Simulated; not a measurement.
Reactions of C2H8BNSi, SMILES `C=C[SiH2]BN`.

Computed with an electronic-structure code on PBE0-D4/def2-TZVP structures; ΔE is electronic, products minus reactants. CCSD(T)/CBS adds triple-zeta CCSD(T) − MP2 to the extrapolated MP2 energy (def2 sets, frozen cores). This one scheme is used for every species. Functionals use def2-TZVPP. B3LYP here is the variant with VWN-RPA as its local correlation; programs differ in this. Elements past krypton have def2 core potentials. For I, Se outer-core shells are correlated without core-valence functions, which leaves a few kJ/mol of doubt a bond. Scalar relativity is left out up to krypton. One conformer a species, not always the lowest.

| reaction | ωB97X-V (eV) | PBE-D4 (eV) | B2PLYP (eV) | B3LYP-D4 (eV) |
| --- | --- | --- | --- | --- |
| `C=C[SiH2]BN` + `O[SiH](F)F` → `C=C[SiH2]O[SiH](F)F` + `BN` | -1.36 | -1.14 | -1.40 | -1.42 |
| `C=C[SiH2]BN` + H₂ → `C=C[SiH3]` + `BN` | -0.43 | -0.28 | -0.48 | -0.42 |
| `C=C[SiH2]BN` + `[CH3][AlH][OH]` → `[CH3][AlH][O]BN` + `C=C[SiH3]` | -1.41 | -1.26 | -1.47 | -1.45 |
| `C=C[SiH2]BN` + `CBN` → `CBNBN` + `C=C[SiH3]` | -0.97 | -0.84 | -1.00 | -0.98 |
| `C=C[SiH2]BN` + `FB(F)C[SiH3]` → `NB[SiH2][SiH3]` + `C=CCB(F)F` | 0.29 | 0.18 | 0.33 | 0.30 |
| `C=C[SiH2]BN` + `FCCl` → `C=C[SiH2]Cl` + `NBCF` | -1.86 | -1.70 | -1.90 | -1.86 |
| `C=C[SiH2]BN` + `O[SiH3]` → `NBO[SiH3]` + `C=C[SiH3]` | -1.45 | -1.29 | -1.50 | -1.48 |
| `C=C[SiH2]BN` + `N=C(O)O` → `C=C[SiH2]O` + `N=C(O)BN` | -1.53 | -1.39 | -1.65 | -1.60 |
| `C=C[SiH2]BN` + `[AlH2][Se][SiH3]` → `NB[Se][SiH3]` + `C=C[SiH2][AlH2]` | 0.57 | 0.48 | 0.58 | 0.55 |
| `C=C[SiH2]BN` + HI → `C=C[SiH2]I` + `BN` | -1.11 | -1.03 | -1.15 | -1.12 |

**Question.** Give the CCSD(T)/CBS values in the same order. (An estimate is asked.)

**Answer.** The calculation gave: -1.37, -0.40, -1.39, -0.98, 0.33, -1.89, -1.43, -1.68, 0.58, -1.17 eV.

Largest T1 diagnostic: 0.014, for `N=C(O)BN`.

Wall-clock times of runs on species here (2 to 13 atoms): PBE-D4/def2-TZVPP single point (26 runs), 0.1 to 5.5 s each on 2 to 4 threads, plus one NVIDIA H100 GPU for one of the runs; PBE0-D4/def2-TZVP vibrational analysis (20 runs), 0.15 s to 4 min each on 2 to 4 threads. They ran on various AMD EPYC, Arm Neoverse and Intel Xeon processors (where recorded). Some hosts and some GPUs were shared, and the program was a development build.
